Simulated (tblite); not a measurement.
Compound: C₆H₇N₂ (charge -1).
Bonds: C1–C2 (aromatic), C2–N3 (aromatic), N3–C4 (aromatic), C4–C5, C5–C6, C6–C7, C4–N8 (aromatic), C1–N8 (aromatic), C5–C7. Hydrogens: H9 on C1; H10 on C2; H11 on C5; H12, H13 on C6; H14, H15 on C7.
Bond orders are those of one Lewis drawing.

Computed with GFN2-xTB (tblite), gas phase: Langevin dynamics at 300 K from the optimised GFN2-xTB geometry, time step 0.5 fs, friction 0.01 fs⁻¹, 2000 steps. Over the second half of the run the saved frames average 318 K.

The optimised geometry, where the run starts:
```
atom  x, y, z in Å
C1      2.382    0.230    0.269
C2      2.530   -0.506   -0.883
N3      1.304   -0.756   -1.413
C4      0.473   -0.158   -0.547
C5     -0.988   -0.186   -0.746
C6     -1.914   -0.448    0.412
C7     -1.849    0.917   -0.202
N8      1.062    0.455    0.490
H9      3.139    0.608    0.944
H10     3.433   -0.866   -1.359
H11    -1.270   -0.612   -1.704
H12    -2.804   -1.046    0.251
H13    -1.463   -0.576    1.383
H14    -2.694    1.265   -0.785
H15    -1.346    1.687    0.362
```

t = 75 fs, T = 207 K, E(pot) 0.353 eV above the start
```
atom  x, y, z in Å  |  force x, y, z in eV/Å
C1      2.311    0.113    0.235    0.919  -0.425   1.284
C2      2.377   -0.473   -1.005   -0.002   0.344  -0.285
N3      1.131   -0.513   -1.553    0.417   0.024   0.503
C4      0.372   -0.008   -0.569   -0.196  -0.266   0.149
C5     -1.086   -0.161   -0.711   -0.415   1.623   2.666
C6     -1.934   -0.394    0.556    0.186   0.634  -0.493
C7     -2.074    0.909   -0.213   -0.968  -1.576  -0.735
N8      1.022    0.371    0.557   -0.400  -0.131  -0.754
H9      3.115    0.170    1.039   -0.872   0.181  -1.109
H10     3.240   -0.785   -1.566    0.226  -0.084  -0.099
H11    -1.382   -0.696   -1.566   -0.251  -0.522  -0.858
H12    -2.699   -1.183    0.510    0.238   0.600   0.124
H13    -1.518   -0.171    1.541    0.212  -0.788  -0.429
H14    -3.026    1.009   -0.764    0.554   0.186   0.050
H15    -1.769    1.800    0.290    0.351   0.201  -0.013
```

t = 100 fs, T = 191 K, E(pot) 0.254 eV above the start
```
atom  x, y, z in Å  |  force x, y, z in eV/Å
C1      2.272    0.151    0.256   -0.652   0.200  -1.472
C2      2.374   -0.326   -1.053   -0.946   0.093   1.026
N3      1.121   -0.478   -1.562   -0.097  -0.044  -0.021
C4      0.316   -0.048   -0.569    0.089   0.537  -0.653
C5     -1.164   -0.082   -0.693   -0.009  -0.718   0.835
C6     -1.924   -0.396    0.599   -0.793   0.855  -1.006
C7     -2.176    0.912   -0.140    0.757  -0.444   0.006
N8      0.942    0.397    0.511    1.032  -0.177   0.858
H9      3.100    0.443    0.876   -0.113   0.059   0.406
H10     3.234   -0.625   -1.614    0.333  -0.080  -0.155
H11    -1.429   -0.669   -1.586   -0.185   0.349   0.408
H12    -2.734   -1.119    0.570    0.044  -0.018  -0.024
H13    -1.488   -0.291    1.570    0.587  -0.166   0.042
H14    -3.129    0.987   -0.657    0.171   0.177  -0.047
H15    -1.804    1.853    0.292   -0.217  -0.623  -0.203
```

t = 275 fs, T = 160 K, E(pot) 0.426 eV above the start
```
atom  x, y, z in Å  |  force x, y, z in eV/Å
C1      2.180   -0.028   -0.024   -1.212  -0.146  -0.052
C2      2.055   -0.328   -1.350    1.847  -0.522  -1.595
N3      0.783   -0.325   -1.759   -0.818  -0.114  -0.101
C4      0.147   -0.036   -0.624   -2.089  -0.048   0.882
C5     -1.360    0.005   -0.503    0.971  -0.449  -0.254
C6     -2.222   -0.574    0.625    0.936  -0.129  -0.559
C7     -2.240    0.891    0.299   -0.857  -0.381   0.243
N8      0.899    0.108    0.446    0.888   0.722   0.951
H9      3.013    0.175    0.605    0.515  -0.173   0.238
H10     2.792   -0.656   -2.119   -0.092   0.497   0.700
H11    -1.746   -0.166   -1.496   -0.309  -0.244  -0.270
H12    -2.970   -1.309    0.340   -0.202   0.444   0.101
H13    -1.750   -0.772    1.569    0.295  -0.399   0.005
H14    -3.161    1.190   -0.179    0.010   0.643  -0.054
H15    -1.873    1.503    1.105    0.116   0.298  -0.236
```

t = 400 fs, T = 363 K, E(pot) 0.177 eV above the start
```
atom  x, y, z in Å  |  force x, y, z in eV/Å
C1      2.087    0.135    0.185   -0.787   0.242   0.964
C2      2.078    0.178   -1.181    0.323   0.351  -0.299
N3      0.809    0.012   -1.646    0.222  -0.463   0.067
C4      0.113   -0.183   -0.522   -0.132   0.147   0.608
C5     -1.336   -0.476   -0.524    0.459   0.858   0.018
C6     -1.972   -1.400    0.427   -0.149  -1.819   0.896
C7     -2.112    0.049    0.658   -0.203   0.323  -0.429
N8      0.790   -0.045    0.632    0.914  -0.511  -0.747
H9      2.882    0.267    0.928   -0.168  -0.043  -0.469
H10     2.913    0.386   -1.853   -0.203  -0.137   0.086
H11    -1.730   -0.421   -1.500   -0.622   0.160  -1.019
H12    -2.885   -1.967    0.150    0.644   0.332   0.008
H13    -1.301   -1.970    1.083   -0.377   0.242  -0.183
H14    -3.083    0.508    0.553   -0.106   0.074  -0.106
H15    -1.464    0.495    1.371    0.186   0.244   0.605
```

t = 525 fs, T = 415 K, E(pot) 0.454 eV above the start
```
atom  x, y, z in Å  |  force x, y, z in eV/Å
C1      1.838    0.727    0.146    0.311  -0.545  -0.824
C2      1.700    0.691   -1.220    0.246   0.227  -0.632
N3      0.468    0.237   -1.549   -0.031  -0.014  -0.550
C4     -0.080   -0.042   -0.360    0.643   0.382   0.227
C5     -1.444   -0.526   -0.224   -0.884  -1.068   0.896
C6     -1.723   -1.817    0.531   -1.516   0.386   0.615
C7     -2.244   -0.450    1.073    1.768  -0.185   0.394
N8      0.719    0.196    0.678   -0.146   0.288   1.486
H9      2.758    0.990    0.643   -0.185   0.010   0.533
H10     2.442    0.953   -1.979   -0.309   0.053   0.118
H11    -1.957   -0.429   -1.137   -0.803   0.192  -1.033
H12    -2.490   -2.639    0.215    1.306   1.675   0.333
H13    -0.883   -2.211    1.085   -0.106  -0.129  -0.051
H14    -3.305   -0.174    1.181    0.611  -0.393  -0.548
H15    -1.614    0.022    1.898   -0.904  -0.878  -0.963
```

t = 600 fs, T = 378 K, E(pot) 0.406 eV above the start
```
atom  x, y, z in Å  |  force x, y, z in eV/Å
C1      1.667    1.108    0.075   -0.616   0.180  -0.286
C2      1.483    1.010   -1.296    1.314   0.614  -0.334
N3      0.348    0.335   -1.601    0.370   0.459   1.652
C4     -0.116    0.105   -0.342   -2.337  -0.355  -1.318
C5     -1.513   -0.514   -0.265    2.376  -0.232   1.318
C6     -1.520   -1.877    0.443   -0.268   0.585  -0.506
C7     -2.044   -0.624    1.126    0.338  -0.399   0.108
N8      0.558    0.566    0.704    1.069  -0.036  -0.930
H9      2.486    1.596    0.611   -0.351  -0.190  -0.081
H10     2.151    1.468   -2.077   -0.573  -0.647   0.614
H11    -2.132   -0.318   -1.121   -0.132  -0.137  -0.041
H12    -2.210   -2.610    0.011   -0.057   0.237   0.522
H13    -0.590   -2.343    0.761   -0.132   0.415  -0.101
H14    -3.108   -0.617    1.226   -0.553   0.220   0.308
H15    -1.479   -0.126    1.951   -0.447  -0.714  -0.925
```

t = 725 fs, T = 352 K, E(pot) 0.588 eV above the start
```
atom  x, y, z in Å  |  force x, y, z in eV/Å
C1      1.662    1.106    0.211   -0.355   0.369   0.804
C2      1.603    1.302   -1.129    0.675  -0.003  -0.182
N3      0.433    0.766   -1.531   -1.286   0.119  -2.200
C4     -0.228    0.371   -0.428    1.779   0.607   0.007
C5     -1.488   -0.350   -0.372   -1.589  -1.375  -0.417
C6     -1.459   -1.881   -0.116    1.022   0.068  -1.435
C7     -1.976   -0.953    0.924    2.137  -0.223   0.147
N8      0.515    0.573    0.670   -0.209  -0.425   1.034
H9      2.400    1.443    0.882    0.848   0.226   0.823
H10     2.439    1.784   -1.712   -1.295  -0.722   0.062
H11    -2.280   -0.141   -1.119    0.565   0.439   0.380
H12    -2.144   -2.456   -0.727   -0.332  -0.022   0.149
H13    -0.467   -2.360   -0.170   -0.534   0.410   0.757
H14    -2.975   -1.118    1.223   -0.879   0.401   0.125
H15    -1.237   -0.809    1.720   -0.547   0.132  -0.053
```

t = 775 fs, T = 362 K, E(pot) 0.704 eV above the start
```
atom  x, y, z in Å  |  force x, y, z in eV/Å
C1      1.581    1.181    0.487    0.520   0.020  -0.305
C2      1.627    1.232   -0.928    1.003   0.667   2.489
N3      0.624    0.563   -1.435   -2.751  -0.869   0.139
C4     -0.101    0.153   -0.340    1.179  -0.121   0.239
C5     -1.409   -0.519   -0.325   -1.549  -0.841  -2.137
C6     -1.569   -2.073   -0.251    0.983   0.503   0.962
C7     -1.946   -1.185    0.880   -2.526   0.736  -0.196
N8      0.517    0.429    0.843   -0.610   0.454  -0.741
H9      2.240    1.608    1.294   -0.519  -0.417  -1.062
H10     2.275    1.798   -1.548    0.678   0.231  -0.405
H11    -2.252   -0.086   -0.975    1.417  -0.291   0.495
H12    -2.309   -2.701   -0.685   -0.771   0.247  -0.709
H13    -0.712   -2.689   -0.036    0.574   0.182  -0.185
H14    -3.063   -1.044    1.097    1.515  -0.190  -0.159
H15    -1.318   -1.024    1.686    0.856  -0.311   1.576
```

t = 925 fs
```
atom  x, y, z in Å
C1      1.767    0.948    0.643
C2      1.940    0.925   -0.729
N3      0.793    0.421   -1.320
C4      0.072    0.167   -0.249
C5     -1.206   -0.526   -0.491
C6     -1.264   -2.049   -0.040
C7     -2.130   -1.035    0.609
N8      0.561    0.479    0.958
H9      2.523    1.011    1.461
H10     2.718    1.424   -1.297
H11    -1.595   -0.361   -1.519
H12    -1.694   -2.600   -0.857
H13    -0.418   -2.466    0.382
H14    -3.175   -1.034    0.397
H15    -1.800   -0.852    1.644
```

Q: Estimate the potential energy and the forces of this last frame.

A: 0.607 eV above the start.

```tsv
atom	Fx (eV/Å)	Fy (eV/Å)	Fz (eV/Å)
C1	1.695	0.067	0.228
C2	-0.187	0.261	-0.251
N3	1.847	1.025	0.468
C4	-1.967	-0.392	0.344
C5	-0.265	-1.546	0.812
C6	-1.226	1.755	-2.381
C7	1.342	0.515	0.287
N8	-0.875	-0.978	-0.137
H9	-0.475	0.573	-0.751
H10	0.098	-0.341	-0.096
H11	0.044	-0.039	0.923
H12	-0.196	-0.672	0.053
H13	1.181	-0.519	0.965
H14	-0.508	-0.071	0.172
H15	-0.509	0.362	-0.635
```

The bond farthest from its length at the start is C5–C6 (1.590 against 1.506 Å), and half the difference of its two atoms' forces along it is -2.02 eV/Å (positive lengthens). The largest atomic force is 3.20 eV/Å.

The cost below is that of the whole dynamics run. Hardware: one thread of an Intel Xeon at 2.50 GHz, no GPU, on a shared host. Cost: 32 s, 0.18 GiB resident at most.
